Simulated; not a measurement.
Basis-set extrapolation for `CC(C)(C)C[Si](F)(F)F` (PBE0-D4/def2-TZVP geometry, frozen core). Multiplicity 1, RHF reference.

```
                      def2-TZVPP   def2-QZVPP
                 HF  -783.456907  -783.490080
    MP2 correlation    -1.742426    -1.879715
CCSD(T) correlation    -1.860936      not run
```

Energies in hartree. Use E(X) = E(∞) + A·exp(−7.88·√X) for Hartree–Fock and E(X) = E(∞) + B·X^(−2.97) for correlation, with X = 3 and 4, and add CCSD(T) minus MP2 of the smaller set to the MP2 limit.

Question: What is the CCSD(T) energy at the basis-set limit?

Answer: HF limit: -783.490080 + (-0.033173) × 0.13774 = -783.49465. MP2 limit: -1.879715 + (-0.137289) × 0.74074 = -1.98141. Higher-order term: -1.860936 − (-1.742426) = -0.11851. Total: -785.59457 hartree, 726.5 kJ/mol below CCSD(T)/def2-TZVPP.

Wall time of a run on this molecule: CCSD(T)/def2-TZVPP single point, 31 s. It ran on one NVIDIA H100 GPU, with 4 threads of AMD EPYC 7R13. Shared host and GPU; development build.
